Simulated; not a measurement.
Initial-state core-level shifts of neutral astatine when its valence configuration changes from [Hg] 6p5. All-electron calculation, scalar-relativistic Kohn-Sham, r2SCAN, spin-unpolarised, spherical densities, finite nucleus; meta-GGA in the generalised Kohn-Sham scheme; Fermi nuclear charge, rms radius 5.5391 fm. Program: a radial shooting solver on a logarithmic mesh with Libxc functionals. Shifts are changes of the shell-averaged eigenvalues in eV (positive: less bound); the change of the density at the nucleus, which sets a Mossbauer isomer shift, is in e/bohr^3, on a base of 3.805e+06.

valence                         1s       3s       3p      5p  density at nucleus
[Xe] 4f14 5d9 6s2 6p6       -6.798   -6.890   -6.886  -5.506              +116.0
[Xe] 4f13 5d10 6s2 6p6     -23.040  -27.009  -26.965  -9.338              +397.7
[Xe] 4f13.5 5d9.5 6s2 6p6  -14.871  -16.885  -16.861  -7.427              +256.1
[Xe] 4f14 5d10 6s1 6p6      -1.768   -1.738   -1.738  -1.692              -456.4

Run times: 5 timed runs behind this took 0.22 to 0.24 s of wall time each (median 0.22 s), on one thread (processor not recorded).
